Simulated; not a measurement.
Coulomb parameter of the 5f shell of the neptunium ion Np2+ in the model configuration [Rn] 5f4 7s1, as a second difference U = [E(n + 1) + E(n - 1) - 2 E(n)] / (1)^2 with all orbitals relaxed. "Bare": the charge of the atom changes with n. "Screened": the 7s shell takes up the change at fixed total charge, which measures U(5f,5f) + U(7s,7s) - 2 U(5f,7s). Method: scalar-relativistic Kohn-Sham, PBE, spin-unpolarised, spherical densities, finite nucleus; Fermi nuclear charge, rms radius 5.7436 fm; computed with a radial shooting solver on a logarithmic mesh with Libxc functionals.

case         configuration  E - E(n) (eV)
start         [Rn] 5f4 7s1          0.000
bare +1       [Rn] 5f5 7s1        -13.076
bare -1       [Rn] 5f3 7s1         25.779
screened +1       [Rn] 5f5         -1.532
screened -1   [Rn] 5f3 7s2          5.024

U(bare) = 12.703 eV, U(screened by 7s) = 3.492 eV, against the Slater integral F0(5f,5f) = 18.217 eV with frozen orbitals.

Run times: 5 timed runs behind this needed 0.14 to 0.15 s of wall time each (median 0.14 s), on one thread (processor not recorded).
